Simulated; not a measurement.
Correlation energies of CH6F2O4W, SMILES `C[O][W]([OH])([OH])([OH])([F])[F]` by basis set

Cartesian coordinates in Å:
```
C 0.071 0.179 2.263
O 0.081 -0.469 1.025
W -0.015 -0.068 -0.764
O 1.281 -1.257 -1.516
O -1.219 -1.427 -1.191
O -1.248 1.274 -0.211
F -0.236 0.801 -2.427
F 1.501 1.047 -0.554
H -0.711 0.944 2.259
H -0.125 -0.554 3.047
H 1.042 0.652 2.433
H 2.163 -0.920 -1.695
H -1.048 -2.134 -1.818
H -1.536 1.931 -0.850
```

Total charge 0; spin multiplicity 1. Correlated methods include outer-core shells of W, which these sets cover unevenly. W takes the def2 core potential. The structure was optimised at the PBE0-D4/def2-TZVP level. It is one conformer, not always the lowest. Frozen core, restricted reference.

```
     basis     HF (Eh)  MP2 corr.
  def2-SVP  -605.80629   -1.65889
def2-TZVPP  -606.52670   -2.15791
def2-QZVPP  -606.55298   -2.35497
```

**Question.** Estimate the CCSD correlation energy and the (T) correction in each basis where they were run (hartree).

**Answer.** 
| basis | CCSD corr. | (T) |
| --- | --- | --- |
| def2-SVP | -1.64621 | -0.05711 |

Wall times of runs on this molecule (14 atoms): PBE0-D4/def2-TZVPP single point, 1.8 s; MP2/def2-QZVPP single point, 7 s; MP2/def2-TZVPP single point, 13 s; PBE0-D4/def2-TZVP relaxation, 26 s. They ran on one NVIDIA H100 GPU, with 2 threads (processor not recorded). Some GPUs were shared, and the program was a development build.
